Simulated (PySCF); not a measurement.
Isomers of C5H6FNSi. Level of theory: TDDFT B3LYP/def2-SVPD, vertical, gas phase, core orbitals frozen in the response (PySCF 2.14.0, density-fitted response routines). Geometries: GFN2-xTB; one conformer of each isolated species. Triplets are in the Tamm–Dancoff approximation.

A. `CC#C[C@H](C#N)[SiH2]F`
B. `N#C[C@H]1C/C(=C\F)[SiH2]1`
C. `C[C@@H](F)[SiH2]C#CC#N`
D. `F[SiH2]c1cccnc1`

Lowest singlet levels (six at most, fewer where fewer were computed) with oscillator strengths:

1. 6.01 eV (f 0.031); 6.19 eV (f 0.001); 6.25 eV (f 0.001); 6.59 eV (f 0.006); 6.67 eV (f 0.004); 6.84 eV (f 0.001); T1 5.35 eV
2. 4.86 eV (f 0.000); 5.02 eV (f 0.008); 5.02 eV (f 0.001); 5.97 eV (f 0.087); 5.98 eV (f 0.084); 6.87 eV (f 0.021); T1 3.99 eV
3. 5.76 eV (f 0.003); 6.21 eV (f 0.027); 6.39 eV (f 0.136); 6.50 eV (f 0.087); 6.51 eV (f 0.094); 6.81 eV (f 0.003); T1 4.08 eV
4. 4.63 eV (f 0.003); 4.78 eV (f 0.001); 5.52 eV (f 0.036); 6.12 eV (f 0.033); 6.15 eV (f 0.064); 6.42 eV (f 0.002); T1 4.05 eV

**Question.** Which spectrum belongs to which structure?

**Answer.** 1 = A, 2 = C, 3 = B, 4 = D.
- A: S1 at 6.01 eV, HOMO→LUMO (94%); Löwdin shares by element: HOMO carbon 81% or more (atoms not listed hold the other 19%); LUMO silicon 37%, hydrogen 24% or more, carbon 9% or more (atoms not listed hold the other 30%); HOMO -7.55 and LUMO -0.69 eV.
- B: S1 at 5.76 eV, HOMO→LUMO+1 (98%); Löwdin shares by element: HOMO carbon 71% or more, fluorine 14% (atoms not listed hold the other 16%); LUMO carbon 51% or more, silicon 11%, fluorine 8% (atoms not listed hold the other 30%); HOMO -7.66 and LUMO -1.14 eV.
- C: S1 at 4.86 eV, HOMO→LUMO+1 (54%), HOMO-1→LUMO (33%), HOMO-2→LUMO+1 (11%); Löwdin shares by element: HOMO carbon 47% or more, fluorine 12% (atoms not listed hold the other 40%); LUMO carbon 62% or more, nitrogen 20% (atoms not listed hold the other 17%); HOMO -8.36 and LUMO -2.19 eV.
- D: S1 at 4.63 eV, HOMO→LUMO (99%); Löwdin shares by element: HOMO nitrogen 58%, carbon 26% or more (atoms not listed hold the other 16%); LUMO carbon 58% or more, nitrogen 16% (atoms not listed hold the other 25%); HOMO -7.28 and LUMO -1.35 eV; point group Cs.

Cost: 4 timed runs behind this (TDDFT B3LYP/def2-SVPD; inputs of 14 atoms) took 64 to 81 s of wall time each, on one thread of Arm Neoverse N1. The hosts were shared, so the times are rough.
